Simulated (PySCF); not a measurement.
**Core binding energy against partial charge**

Compound: C₆H₁₃BO.
SMILES with atom numbers: `[CH3:1][O:2][CH2:3][C@H:4]1[BH:5][CH2:6][CH2:7][CH2:8]1`

Cartesian coordinates in Å at the PBE0-D3(BJ)/def2-SVP level; atoms count from 1:
```xyz
21
C6H13BO angstrom
C      4.0034    1.4021    0.7862
O      2.6403    1.1501    0.6695
C      2.3152    0.2397   -0.3491
C      0.8118    0.0865   -0.3603
B      0.1727   -0.2834    1.0357
C     -1.1171    0.5835    1.2135
C     -1.3697    1.1821   -0.1789
C      0.0196    1.3300   -0.8039
H      4.4275    1.8247   -0.1466
H      4.5757    0.4862    1.0332
H      4.1476    2.1318    1.5956
H      2.7001    0.6095   -1.3241
H      2.8016   -0.7394   -0.1593
H      0.5513   -0.7714   -1.0171
H      0.6139   -1.0991    1.8135
H     -1.9876    0.1199    1.7024
H     -0.7749    1.3806    1.9105
H     -1.9305    2.1304   -0.1622
H     -1.9712    0.4737   -0.7759
H     -0.0123    1.4621   -1.8979
H      0.5199    2.2195   -0.3849
```

Binding energies: PySCF 2.14.0, delta-SCF UKS SCAN, pcX-2 on the ionised atom, pcseg-1 elsewhere, spin-free X2C. Charges: PBE0/pcSseg-1 ground-state density, for the ionised atom.

```tsv
atom	environment	C 1s (eV)	Mulliken (e)	IAO (e)	Hirshfeld (e)	ESP (e)
C6	sp3 carbon bound to boron	289.76	-0.486	-0.409	-0.142	-0.234
C4	sp3 carbon bound to boron	289.78	-0.535	-0.254	-0.099	+0.052
C8	ring CH2 carbon	290.06	-0.170	-0.253	-0.073	-0.085
C7	ring CH2 carbon	290.21	-0.210	-0.246	-0.069	-0.029
C3	sp3 carbon bound to oxygen	291.81	+0.116	-0.031	+0.004	-0.174
C1	methoxy carbon	292.11	-0.026	-0.192	-0.039	-0.227
```

Give the correlation coefficient and slope of binding energy on charge for each scheme.

Mulliken: r = 0.86, slope 3.6 eV per e; Hirshfeld: r = 0.84, slope 17.8 eV per e; IAO: r = 0.76, slope 6.5 eV per e; ESP: r = -0.54, slope -4.9 eV per e. On 6 points no scheme stands out.

The point-charge model writes a binding energy as kq + V + constant, with V the potential of the other atoms' charges at the site. What does it give with the Mulliken charges?

V = Σ 14.40 eV Å × q/r over all other atoms: +4.84 eV at C6, +4.36 eV at C4, -0.49 eV at C8, +0.31 eV at C7, -3.82 eV at C3, -0.22 eV at C1. Fitting binding energy − V to q gives k = 16.0 eV per e and leaves an rms residual of 0.48 eV, against 0.49 eV for the fit on q alone. The model has no term for differences in relaxation between sites.

The structure is a single PBE0-D3(BJ)/def2-SVP conformer in the gas phase; no vibrational or solvent corrections.

Run times: of two timed runs behind this (inputs of 21 atoms), the shorter took 69 s of wall time and the longer 6.8 min, on one thread of Arm Neoverse N1. For example: PBE0/pcSseg-1 NMR shielding, 69 s. The hosts were shared with other jobs.
